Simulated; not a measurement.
Coulomb parameter of the 6d shell of neutral meitnerium in the model configuration [Rn] 5f14 6d5 7s2 7p2, as a second difference U = [E(n + 0.5) + E(n - 0.5) - 2 E(n)] / (0.5)^2 with all orbitals relaxed. "Bare": the charge of the atom changes with n. "Screened": the 7p shell takes up the change at fixed total charge, which measures U(6d,6d) + U(7p,7p) - 2 U(6d,7p). All-electron calculation, Dirac Kohn-Sham, PBE, spin-unpolarised, spherical densities, finite nucleus; open shells are shared between the two j in proportion to 2j + 1; Fermi nuclear charge, rms radius 6.02 fm (estimated from 0.836 A^(1/3) + 0.57 fm). Program: a radial shooting solver on a logarithmic mesh with Libxc functionals.

case                       configuration  E - E(n) (eV)
start              [Rn] 5f14 6d5 7s2 7p2          0.000
bare +0.5        [Rn] 5f14 6d5.5 7s2 7p2         -4.754
bare -0.5        [Rn] 5f14 6d4.5 7s2 7p2          6.873
screened +0.5  [Rn] 5f14 6d5.5 7s2 7p1.5         -3.796
screened -0.5  [Rn] 5f14 6d4.5 7s2 7p2.5          4.218

U(bare) = 8.476 eV, U(screened by 7p) = 1.686 eV, against the Slater integral F0(6d,6d) = 12.984 eV with frozen orbitals. The step up makes a negative ion, whose loosely bound charge lowers the bare value.

Timing: 5 timed runs behind this needed 0.28 to 0.29 s of wall time each (median 0.29 s), on one thread (processor not recorded).
